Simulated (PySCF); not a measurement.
Stepwise substitution at one centre (C OCH3-SiH3). Gas-phase values, no solvent. One relaxed conformer stands for each flexible species; it need not be the lowest. Strings in code marks are SMILES.

Calculation: PBE0-D4/def2-TZVP // PBE0-D4/def2-SVP in PySCF. All candidates: neutral, multiplicity 1. Delta-SCF ions had no search for a lower state. Excitations are Tamm–Dancoff values on a coarser integration grid. The basis has no diffuse functions, so Rydberg states are missing or too high.

```
Quantity                                  Value
--------------------------------------  -------
vertical ionisation energy (Delta-SCF)  9.82 eV
HOMO–LUMO gap                           9.42 eV
T1 excitation (TDA)                     8.08 eV
```

Q: Name which member has these values.
A) `COC([SiH3])(OC)OC`
B) `COC([SiH3])([SiH3])[SiH3]` (C–O–C–Si torsion 64°)
C) `COC(OC)(OC)OC`
D) `COC([SiH3])([SiH3])OC` (C–O–C–Si torsion -170°, Si–C–O–C torsion -51°)

A: C, `COC(OC)(OC)OC`. The others give `COC([SiH3])([SiH3])[SiH3]` (C–O–C–Si torsion 64°): 8.97 eV, 7.21 eV, 5.42 eV; `COC([SiH3])(OC)OC`: 9.11 eV, 8.12 eV, 6.45 eV; `COC([SiH3])([SiH3])OC` (C–O–C–Si torsion -170°, Si–C–O–C torsion -51°): 9.06 eV, 7.69 eV, 5.93 eV
